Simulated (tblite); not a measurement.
Compound: C6H8OS.
Numbering: `[CH3:1][S:2][C@H:3]1[CH2:4][CH:5]=[CH:6][C:7]1=[O:8]` (hydrogens: H9, H10, H11 on C1; H12 on C3; H13, H14 on C4; H15 on C5; H16 on C6)

Computed with GFN2-xTB (tblite), gas phase: Langevin dynamics at 600 K from the optimised GFN2-xTB geometry, time step 0.5 fs, friction 0.01 fs⁻¹, 2000 steps.

Start geometry:
```
atom  x, y, z in Å
C1      2.587   -0.538    0.477
S2      1.204   -1.069   -0.564
C3      0.121    0.420   -0.436
C4     -1.095    0.241   -1.341
C5     -2.196   -0.105   -0.393
C6     -1.823   -0.023    0.883
C7     -0.426    0.414    0.982
O8      0.194    0.704    1.979
H9      2.202   -0.210    1.440
H10     3.127    0.264   -0.020
H11     3.230   -1.402    0.604
H12     0.741    1.288   -0.661
H13    -1.329    1.160   -1.884
H14    -0.944   -0.549   -2.079
H15    -3.173   -0.380   -0.752
H16    -2.427   -0.205    1.753
```

The statistics below take the 31 frames saved every 25 fs from 250 to 1000 fs; their kinetic temperature (all 3N coordinates) averages 552 K.

**Question.** Give the mean, spread and extremes of the bond lengths.

**Answer.** 
| bond | start (Å) | mean (Å) | standard deviation (Å) | shortest (Å) | longest (Å) |
| --- | --- | --- | --- | --- | --- |
| C1–S2 | 1.810 | 1.822 | 0.042 | 1.764 | 1.909 |
| S2–C3 | 1.846 | 1.854 | 0.048 | 1.776 | 1.932 |
| C3–C4 | 1.527 | 1.529 | 0.035 | 1.451 | 1.614 |
| C4–C5 | 1.494 | 1.507 | 0.048 | 1.393 | 1.591 |
| C5=C6 | 1.332 | 1.339 | 0.030 | 1.270 | 1.407 |
| C6–C7 | 1.467 | 1.477 | 0.036 | 1.420 | 1.553 |
| C7=O8 | 1.209 | 1.212 | 0.027 | 1.160 | 1.269 |
| C3–C7 | 1.520 | 1.529 | 0.046 | 1.441 | 1.625 |
| C1–H9 | 1.087 | 1.091 | 0.029 | 1.025 | 1.154 |
| C1–H10 | 1.087 | 1.100 | 0.033 | 1.043 | 1.175 |
| C1–H11 | 1.085 | 1.094 | 0.053 | 0.997 | 1.217 |
| C3–H12 | 1.090 | 1.098 | 0.046 | 1.021 | 1.207 |
| C4–H13 | 1.093 | 1.104 | 0.052 | 1.002 | 1.206 |
| C4–H14 | 1.092 | 1.095 | 0.046 | 1.018 | 1.195 |
| C5–H15 | 1.077 | 1.084 | 0.043 | 1.015 | 1.203 |
| C6–H16 | 1.075 | 1.093 | 0.066 | 0.963 | 1.241 |

**Question.** Give the same statistics for bond angles, one of each kind among heavy atoms.

**Answer.** 
```tsv
angle	start (°)	mean (°)	standard deviation (°)	smallest (°)	largest (°)
C1–S2–C3	99.9	101.9	4.9	89.9	113.5
S2–C3–C4	109.4	109.3	5.0	99.3	123.1
S2–C3–C7	105.8	106.6	5.5	97.5	120.8
C4–C3–C7	105.4	104.9	3.2	97.7	112.7
C3–C4–C5	103.8	103.5	2.8	97.9	110.0
C4–C5–C6	112.8	112.0	3.1	104.7	118.7
C5–C6–C7	110.5	110.3	3.7	103.7	118.2
C6–C7–O8	128.0	127.5	4.5	117.2	134.6
C3–C7–C6	106.3	105.7	3.2	99.9	112.7
C3–C7–O8	125.7	126.3	4.6	115.4	133.0
```

**Question.** How far does each atom move about its mean position (frames aligned on the start, all atoms weighted alike), and what rms force does it feel?

**Answer.** 
```json
{"atom": "C1", "rms displacement (Å)": "0.16", "rms force (eV/Å)": "2.28"}
{"atom": "S2", "rms displacement (Å)": "0.26", "rms force (eV/Å)": "1.26"}
{"atom": "C3", "rms displacement (Å)": "0.15", "rms force (eV/Å)": "2.09"}
{"atom": "C4", "rms displacement (Å)": "0.09", "rms force (eV/Å)": "2.94"}
{"atom": "C5", "rms displacement (Å)": "0.14", "rms force (eV/Å)": "2.71"}
{"atom": "C6", "rms displacement (Å)": "0.12", "rms force (eV/Å)": "3.12"}
{"atom": "C7", "rms displacement (Å)": "0.21", "rms force (eV/Å)": "2.79"}
{"atom": "O8", "rms displacement (Å)": "0.40", "rms force (eV/Å)": "2.17"}
{"atom": "H9", "rms displacement (Å)": "0.54", "rms force (eV/Å)": "1.08"}
{"atom": "H10", "rms displacement (Å)": "0.50", "rms force (eV/Å)": "1.24"}
{"atom": "H11", "rms displacement (Å)": "0.50", "rms force (eV/Å)": "1.80"}
{"atom": "H12", "rms displacement (Å)": "0.24", "rms force (eV/Å)": "1.43"}
{"atom": "H13", "rms displacement (Å)": "0.26", "rms force (eV/Å)": "1.66"}
{"atom": "H14", "rms displacement (Å)": "0.25", "rms force (eV/Å)": "1.53"}
{"atom": "H15", "rms displacement (Å)": "0.32", "rms force (eV/Å)": "1.40"}
{"atom": "H16", "rms displacement (Å)": "0.23", "rms force (eV/Å)": "2.18"}
```

The displacements run from 0.09 to 0.54 Å, the largest at H9.

**Question.** How widely does the potential energy scatter, against a harmonic estimate?

**Answer.** Mean 1.06 eV above the start, standard deviation 0.202 eV, range 0.74 to 1.54 eV. For 42 classical harmonic modes at 600 K the canonical values are 42kT/2 = 1.09 eV and kT·√(42/2) = 0.237 eV.

The run is classical and short, so these are rough statistics of one trajectory.

What follows is the cost of the whole dynamics run. On one thread of an Arm Neoverse V2, no GPU, on a shared host, this took 11 s of wall time and 0.18 GiB of memory at its peak.
